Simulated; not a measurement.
Es, 99 electrons, occupied as [Rn] 5f11 7s1 6d1 (not the ground configuration).

All-electron calculation, non-relativistic Kohn-Sham, PBE, spin-polarised, spherical densities, point nucleus; open shells are filled with parallel spins first (spin-orbit coupling, left out, can overturn this in heavy ions); relativity is left out, which matters for an element this heavy. Program: a radial shooting solver on a logarithmic mesh with Libxc functionals.

Energy parts (hartree):
part                       energy
total                 -30549.7534
kinetic                30544.0205
electron-nucleus      -72507.2164
Hartree                11905.1372
exchange-correlation    -491.6947

Orbitals (lengths in bohr, moments of r in powers of bohr; <r^-3> diverges for s and p1/2; r(max) is where P^2 peaks):
| orbital | occ. | eigenvalue (hartree) | <r^-3> | <r^2> | <r> | r(max) |
|---|---|---|---|---|---|---|
| 1s up | 1 | -4299.039 | - | 0.0003113 | 0.01527 | 0.01014 |
| 1s down | 1 | -4299.039 | - | 0.0003113 | 0.01527 | 0.01014 |
| 2s up | 1 | -756.5975 | - | 0.004753 | 0.06372 | 0.05475 |
| 2s down | 1 | -756.5954 | - | 0.004753 | 0.06372 | 0.05475 |
| 2p up | 3 | -733.8624 | 35380 | 0.003483 | 0.05368 | 0.04233 |
| 2p down | 3 | -733.8611 | 35390 | 0.003483 | 0.05368 | 0.04233 |
| 3s up | 1 | -195.0539 | - | 0.02832 | 0.1577 | 0.1473 |
| 3s down | 1 | -195.0326 | - | 0.02832 | 0.1577 | 0.1473 |
| 3p up | 3 | -183.7472 | 8140 | 0.02573 | 0.1493 | 0.1378 |
| 3p down | 3 | -183.7277 | 8140 | 0.02573 | 0.1493 | 0.1378 |
| 3d up | 5 | -162.6195 | 1494 | 0.01933 | 0.1290 | 0.1070 |
| 3d down | 5 | -162.6050 | 1494 | 0.01933 | 0.1289 | 0.1070 |
| 4s up | 1 | -50.85621 | - | 0.1240 | 0.3322 | 0.3181 |
| 4s down | 1 | -50.84813 | - | 0.1239 | 0.3321 | 0.3182 |
| 4p up | 3 | -45.49724 | 2180 | 0.1234 | 0.3303 | 0.3141 |
| 4p down | 3 | -45.48858 | 2180 | 0.1234 | 0.3303 | 0.3142 |
| 4d up | 5 | -35.46759 | 371.2 | 0.1202 | 0.3238 | 0.3006 |
| 4d down | 5 | -35.45714 | 371.2 | 0.1202 | 0.3238 | 0.3006 |
| 4f up | 7 | -21.45876 | 99.65 | 0.1082 | 0.3056 | 0.2513 |
| 4f down | 7 | -21.44234 | 99.64 | 0.1081 | 0.3056 | 0.2513 |
| 5s up | 1 | -10.97831 | - | 0.5050 | 0.6726 | 0.6416 |
| 5s down | 1 | -10.91216 | - | 0.5041 | 0.6721 | 0.6412 |
| 5p up | 3 | -8.80589 | 551.0 | 0.5443 | 0.6968 | 0.6574 |
| 5p down | 3 | -8.73767 | 552.7 | 0.5434 | 0.6962 | 0.6568 |
| 5d up | 5 | -4.95428 | 79.75 | 0.6577 | 0.7615 | 0.6953 |
| 5d down | 5 | -4.88240 | 80.00 | 0.6569 | 0.7609 | 0.6945 |
| 6s up | 1 | -1.37184 | - | 2.669 | 1.544 | 1.385 |
| 6s down | 1 | -1.32190 | - | 2.693 | 1.551 | 1.391 |
| 6p up | 3 | -0.79075 | 75.96 | 3.508 | 1.760 | 1.524 |
| 6p down | 3 | -0.74652 | 74.41 | 3.543 | 1.769 | 1.531 |
| 5f up | 7 | -0.44431 | 11.91 | 1.350 | 1.053 | 0.8131 |
| 5f down | 4 | -0.37423 | 11.83 | 1.378 | 1.062 | 0.8124 |
| 7s up | 1 | -0.11268 | - | 25.98 | 4.785 | 4.078 |
| 6d up | 1 | -0.06173 | 3.003 | 15.59 | 3.513 | 2.258 |

The highest occupied level is 6d up at -1.680 eV. Spin moment in Bohr magnetons: 5. Summed over all electrons, <r^2> = 98.03 bohr^2, which gives a Langevin (diamagnetic) susceptibility term of -77.6 x 10^-6 cm^3/mol. The density falls to 0.001 e/bohr^3 at r = 5.09 bohr.

The calculation behind this took 0.29 s of wall time on one thread (processor not recorded).
